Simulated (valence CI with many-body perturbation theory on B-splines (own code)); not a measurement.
Ac IX in three bases

Calculated by configuration interaction combined with many-body perturbation theory (CI+MBPT): three valence electrons over a frozen Dirac-Fock core [Xe] 4f14 5d10, a basis of 7 s, 7 p, 7 d, 7 f, 4 g, 2 h functions for each j, with the one-electron correlation potential Σ1, the two-electron term Σ2, the three-electron term Σ3, Breit, model QED; selected CI, second order for the rest, scaled by the run's own slope (own B-spline code, finite nucleus).

No measured levels were compared; by estimate levels hold to about 250 cm⁻¹ or 0.2 % of their energy and the worst to 1 %, as in measured heavy ions of charge 2 to 7; those with d or f electrons hold less well.

The reference run has the lowest level (6s^2 6p1/2) J=1/2 and an ionisation energy of 115.140 eV. Its largest variational space holds 9818 state functions.

Levels are named by their leading jj configuration (3d3/2^4 stands for four electrons in 3d with j = 3/2), which in mixed levels can hold well under half, so a name can repeat and another be missing. Letters in brackets count levels of one name in rising energy.

Changed runs:
A. basis 5 s, 5 p, 5 d, 5 f, 2 g
B. basis 4 s, 4 p, 4 d, 4 f

Excitation energies of the reference run in cm⁻¹, and shifts in cm⁻¹:

| Level | Reference | A | B |
| --- | --- | --- | --- |
| (6s^2 6p3/2) J=3/2 | 75607 | -13 | -52 |
| (6s 6p1/2^2) J=1/2 | 140071 | -45 | -138 |
| (5f5/2 6s^2) J=5/2 | 186612 | +394 | +1824 |
| (5f7/2 6s^2) J=7/2 | 191041 | +390 | +1797 |
| (6s 6p1/2 6p3/2) J=3/2 [a] | 196998 | -118 | -407 |
| (6s 6p1/2 6p3/2) J=5/2 | 209808 | -55 | -203 |
| (6s 6p1/2 6p3/2) J=3/2 [b] | 226724 | +13 | +47 |
| (6s 6p1/2 6p3/2) J=1/2 | 233312 | +54 | +254 |
| (6s 6p3/2^2) J=5/2 | 276947 | -85 | -307 |
| (6s^2 6d3/2) J=3/2 | 283770 | +4.7 | -5.6 |
| (6s^2 6d5/2) J=5/2 | 300416 | +19 | +24 |
| (5f5/2 6s 6p1/2) J=5/2 | 308281 | +199 | +674 |
| Ionisation energy (eV) | 115.140 | -0.019 | -0.054 |

Timing: 3 timed runs behind this took 46 to 63 s of wall time each, on one thread of Intel Xeon 6975P-C (Granite Rapids). The hosts were shared with other jobs.
